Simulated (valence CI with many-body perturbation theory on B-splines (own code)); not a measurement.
**Energy levels of Mt102+**

Calculated by relativistic CI+MBPT: five valence electrons over a frozen Dirac-Fock core [He], radial functions for each j: 11 s, 11 p, 10 d, 8 f, 5 g, 2 h, with the one-electron correlation potential Σ1 (screened to all orders), the two-electron term Σ2, the three-electron term Σ3, Breit, model QED; selected single and double excitations, second order for the rest, scaled by the run's own slope (own B-spline code, finite nucleus).

The last digits are not significant, and no measured levels were compared; by estimate large intervals hold to a few tenths of a per cent, small ones and those within an open d or f shell to about a per cent. Among the levels kept, up to 4900 cm⁻¹ of a level comes from second order outside the variational space, and about a tenth of that is noise between levels of different J, which matters for small intervals.

Levels 46 to 90 of 109, with energies above the lowest level, (2s^2 2p1/2^2 2p3/2) J=3/2. "Leading %" is the weight of the configuration and term that name the level; weights of strongly mixed levels are sums over their largest components and can fall short. In the jj column 3d3/2^4 stands for four electrons in 3d with j = 3/2.

```
No.  Configuration  Term    J  E (Ry)  Leading %                      Leading jj     Second component
 46     2s2 2p2 3p   2F°  7/2  2265.3         66  2s^2 2p1/2 2p3/2 3p3/2 (100 %)  34 % 2s2 2p2 3p 4D°
 47     2s2 2p2 3p   2D°  3/2  2265.3         52  2s^2 2p1/2 2p3/2 3p3/2 (100 %)  21 % 2s2 2p2 3p 2P°
 48     2s2 2p2 3p   4S°  3/2  2268.9         36  2s^2 2p1/2 2p3/2 3p3/2 (100 %)  17 % 2s2 2p2 3p 2D°
 49     2s2 2p2 3p   2D°  5/2  2269.2         68  2s^2 2p1/2 2p3/2 3p3/2 (100 %)  14 % 2s2 2p2 3p 2F°
 50     2s2 2p2 3p   2P°  1/2  2272.7         88  2s^2 2p1/2 2p3/2 3p3/2 (100 %)   8 % 2s2 2p2 3p 4D°
 51     2s2 2p2 3d    4F  5/2  2277.0         47  2s^2 2p1/2 2p3/2 3d3/2 (100 %)   43 % 2s2 2p2 3d 2F
 52     2s2 2p2 3d    4F  3/2  2277.3         43  2s^2 2p1/2 2p3/2 3d3/2 (100 %)   26 % 2s2 2p2 3d 2P
 53     2s2 2p2 3d    2G  7/2  2278.0         59  2s^2 2p1/2 2p3/2 3d3/2 (100 %)   25 % 2s2 2p2 3d 2F
 54     2s2 2p2 3d    4D  1/2  2278.5         74  2s^2 2p1/2 2p3/2 3d3/2 (100 %)   17 % 2s2 2p2 3d 2P
 55     2s2 2p2 3d    2D  5/2  2279.4         39  2s^2 2p1/2 2p3/2 3d3/2 (100 %)   26 % 2s2 2p2 3d 2F
 56     2s2 2p2 3d    2D  3/2  2279.8         48  2s^2 2p1/2 2p3/2 3d3/2 (100 %)   19 % 2s2 2p2 3d 2P
 57     2s2 2p2 3d    2P  1/2  2281.3         40  2s^2 2p1/2 2p3/2 3d3/2 (100 %)   27 % 2s2 2p2 3d 2S
 58      2s 2p3 3p    4D  7/2  2305.9         51   2s 2p1/2^2 2p3/2 3p3/2 (99 %)    23 % 2s 2p3 3p 6P
 59      2s 2p3 3p    2P  3/2  2307.6         33  2s 2p1/2^2 2p3/2 3p3/2 (100 %)    27 % 2s 2p3 3p 4P
 60      2s 2p3 3p    4P  5/2  2309.8         39   2s 2p1/2^2 2p3/2 3p3/2 (99 %)    20 % 2s 2p3 3p 2D
 61      2s 2p3 3p    2P  1/2  2310.8         42  2s 2p1/2^2 2p3/2 3p3/2 (100 %)    21 % 2s 2p3 3p 4P
 62      2s 2p3 3d   4D°  5/2  2318.3         29  2s 2p1/2^2 2p3/2 3d3/2 (100 %)   15 % 2s 2p3 3d 6D°
 63      2s 2p3 3p    2D  5/2  2318.7         34   2s 2p1/2^2 2p3/2 3p3/2 (94 %)    21 % 2s 2p3 3p 4P
 64     2s2 2p2 3d    4D  7/2  2318.8         48   2s^2 2p1/2 2p3/2 3d5/2 (99 %)   37 % 2s2 2p2 3d 4F
 65      2s 2p3 3d   2F°  7/2  2318.9         30  2s 2p1/2^2 2p3/2 3d3/2 (100 %)   21 % 2s 2p3 3d 4F°
 66      2s 2p3 3d   4D°  3/2  2319.2         30  2s 2p1/2^2 2p3/2 3d3/2 (100 %)   20 % 2s 2p3 3d 6D°
 67     2s2 2p2 3d    2G  9/2  2319.5         66  2s^2 2p1/2 2p3/2 3d5/2 (100 %)   34 % 2s2 2p2 3d 4F
 68     2s2 2p2 3d    2P  3/2  2320.0         35   2s^2 2p1/2 2p3/2 3d5/2 (69 %)   15 % 2s2 2p2 3d 4P
 69      2s 2p3 3d   4P°  1/2  2320.3         46  2s 2p1/2^2 2p3/2 3d3/2 (100 %)   22 % 2s 2p3 3d 6D°
 70     2s2 2p2 3d    2F  5/2  2320.6         42  2s^2 2p1/2 2p3/2 3d5/2 (100 %)   22 % 2s2 2p2 3d 2D
 71      2s 2p3 3p    2P  1/2  2321.1         22   2s 2p1/2^2 2p3/2 3p3/2 (79 %)    19 % 2s 2p3 3p 4P
 72      2s 2p3 3p    2P  3/2  2321.7         26   2s 2p1/2^2 2p3/2 3p3/2 (68 %)     8 % 2s 2p3 3p 4D
 73     2s2 2p2 3d    4P  5/2  2322.3         39   2s^2 2p1/2 2p3/2 3d5/2 (94 %)   38 % 2s2 2p2 3d 2D
 74     2s2 2p2 3d    2F  7/2  2322.4         72  2s^2 2p1/2 2p3/2 3d5/2 (100 %)   16 % 2s2 2p2 3d 4F
 75     2s2 2p2 5s    4P  1/2  2323.9         39          2s^2 2p1/2^2 5s (88 %)   29 % 2s2 2p2 5s 2S
 76     2s2 2p2 3d    2D  3/2  2324.1         57   2s^2 2p1/2 2p3/2 3d5/2 (98 %)   26 % 2s2 2p2 3d 2P
 77     2s2 2p2 3d    2P  1/2  2324.9         45   2s^2 2p1/2 2p3/2 3d5/2 (83 %)   33 % 2s2 2p2 3d 2S
 78     2s2 2p2 5p   2P°  1/2  2326.2         47       2s^2 2p1/2^2 5p1/2 (98 %)  37 % 2s2 2p2 5p 4D°
 79      2s 2p3 3d   2D°  3/2  2330.2         41  2s 2p1/2^2 2p3/2 3d3/2 (100 %)   17 % 2s 2p3 3d 4D°
 80      2s 2p3 3d   2F°  5/2  2330.4         38  2s 2p1/2^2 2p3/2 3d3/2 (100 %)   20 % 2s 2p3 3d 4G°
 81      2s 2p3 3d   2P°  1/2  2331.9         43   2s 2p1/2^2 2p3/2 3d3/2 (98 %)   43 % 2s 2p3 3d 4D°
 82      2s 2p3 3d   4F°  9/2  2359.2         52  2s 2p1/2^2 2p3/2 3d5/2 (100 %)   23 % 2s 2p3 3d 6D°
 83      2s 2p3 3d   2D°  5/2  2362.1         29  2s 2p1/2^2 2p3/2 3d5/2 (100 %)   16 % 2s 2p3 3d 4P°
 84      2s 2p3 3d   4D°  7/2  2362.4         42  2s 2p1/2^2 2p3/2 3d5/2 (100 %)   26 % 2s 2p3 3d 2F°
 85      2s 2p3 3d   2D°  3/2  2363.6         31  2s 2p1/2^2 2p3/2 3d5/2 (100 %)   19 % 2s 2p3 3d 4D°
 86      2s 2p3 3d   2P°  1/2  2365.9         51  2s 2p1/2^2 2p3/2 3d5/2 (100 %)   22 % 2s 2p3 3d 4D°
 87     2s2 2p2 5p   2P°  3/2  2369.0         36       2s^2 2p1/2^2 5p3/2 (99 %)  18 % 2s2 2p2 5p 4D°
 88     2s2 2p2 5d    2D  3/2  2370.9         44      2s^2 2p1/2^2 5d3/2 (100 %)   31 % 2s2 2p2 5d 4F
 89      2s 2p3 3d   2F°  7/2  2372.3         36   2s 2p1/2^2 2p3/2 3d5/2 (99 %)   22 % 2s 2p3 3d 4D°
 90      2s 2p3 3d   2D°  5/2  2374.1         42  2s 2p1/2^2 2p3/2 3d5/2 (100 %)   11 % 2s 2p3 3d 4D°
```

Run time: a run of the calculation behind this took 88 s of wall time on one thread of Arm Neoverse V1. The host was shared with other jobs, which can slow a run.
